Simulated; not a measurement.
One change: `[SH][Zn][Cl]` becomes `[NH2][Zn][SH]`.

PBE0-D4/def2-TZVP geometries, multiplicity 1. Each molecule was computed in one conformer, which needn't be the lowest.

Scalar relativity is left out up to krypton.

```
                                            property  `[SH][Zn][Cl]`
                 LUMO energy (B3LYP/def2-TZVPP) / eV           -1.60
                   LUMO energy (PBE/def2-TZVPP) / eV           -2.17
                 HOMO–LUMO gap (PBE/def2-TZVPP) / eV            4.36
      zero-point energy (PBE0-D4/def2-TZVP) / kJ/mol            26.3
vertical ionisation energy (CCSD(T)/def2-TZVPP) / eV           10.02
                   HOMO energy (PBE/def2-TZVPP) / eV           -6.53
```

(1) What does the change do to each property? (Estimate.)

Answers

(1) Computed: 
| property | `[NH2][Zn][SH]` | shift |
| --- | --- | --- |
| LUMO energy (B3LYP/def2-TZVPP) / eV | -0.94 | 0.66 |
| LUMO energy (PBE/def2-TZVPP) / eV | -1.44 | 0.73 |
| HOMO–LUMO gap (PBE/def2-TZVPP) / eV | 4.33 | -0.03 |
| zero-point energy (PBE0-D4/def2-TZVP) / kJ/mol | 88.5 | 62.2 |
| vertical ionisation energy (CCSD(T)/def2-TZVPP) / eV | 9.38 | -0.64 |
| HOMO energy (PBE/def2-TZVPP) / eV | -5.76 | 0.77 |

The zero-point energy changes by 62.2 kJ/mol with +6 modes.

B3LYP here is the variant with VWN-RPA as its local correlation; programs differ in this.

Wall-clock times of runs on species here (4 to 6 atoms): PBE0-D4/def2-TZVPP single point (2 runs), 1.2 to 1.4 s each; PBE0-D4/def2-TZVP relaxation (2 runs), 7 to 11 s each; PBE0-D4/def2-TZVP vibrational analysis (2 runs), 20 to 34 s each. They ran on 4 threads of Arm Neoverse V2. The hosts were shared with other jobs. The program was a development build.
